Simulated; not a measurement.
trans-Sn(SMe2)2F4 (C₄H₁₂F₄S₂Sn), relaxed as a singlet with RKS PBE-D4/def2-SVP, starting from the GFN2-xTB geometry. Force threshold 0.03 eV/Å.

In the def2 sets Sn takes a core potential; there is no spin–orbit coupling.

Start:

```xyz
23

Sn    0.000    0.002    0.001
S    -1.935    1.622    0.904
C    -2.472    0.640    2.321
C    -3.226    1.189   -0.282
H    -2.601   -0.395    2.022
H    -3.401    1.055    2.698
H    -1.693    0.710    3.073
H    -3.287    0.110   -0.379
H    -4.168    1.604    0.064
H    -2.945    1.628   -1.234
S     1.935   -1.623   -0.896
C     3.229   -1.179    0.283
C     2.469   -0.652   -2.322
H     3.301   -0.099    0.358
H     4.167   -1.610   -0.052
H     2.943   -1.595    1.243
H     2.589    0.387   -2.034
H     3.402   -1.065   -2.693
H     1.692   -0.736   -3.074
F     1.446    1.521   -0.107
F    -1.445   -1.519    0.104
F    -0.575    0.412   -1.972
F     0.573   -0.408    1.975
```

```
step  energy (eV)  largest force component (eV/Å)  SCF passes
   1  -42673.2446                           1.639          22
   2  -42673.7562                           0.224          20
   3  -42673.7811                           0.157          20
   4  -42673.7838                           0.051          20
   5  -42673.7845                           0.023          20
```

Force components are those of the run's own axes.

End:

```csv
atom,x (Å),y (Å),z (Å)
Sn1,-0.003,-0.001,0.000
S2,-1.881,1.643,0.890
C3,-2.360,0.605,2.313
C4,-3.132,1.159,-0.348
H5,-2.475,-0.437,1.957
H6,-3.286,1.005,2.768
H7,-1.513,0.651,3.022
H8,-3.159,0.054,-0.399
H9,-4.111,1.597,-0.075
H10,-2.772,1.556,-1.316
S11,1.882,-1.640,-0.885
C12,3.136,-1.154,0.349
C13,2.359,-0.608,-2.313
H14,3.164,-0.049,0.396
H15,4.114,-1.595,0.075
H16,2.777,-1.546,1.319
H17,2.476,0.435,-1.962
H18,3.285,-1.011,-2.768
H19,1.511,-0.657,-3.022
F20,1.406,1.411,-0.118
F21,-1.412,-1.415,0.117
F22,-0.548,0.387,-1.873
F23,0.542,-0.389,1.874
```

By distances, no bond broke or formed. The bond that changes most is Sn1–F23, from 2.10 to 1.99 Å (atoms count from 1).

No frequencies were taken in this run, so the end may be a saddle point.

It took 16 s on 4 threads of Arm Neoverse V2 on a shared host.
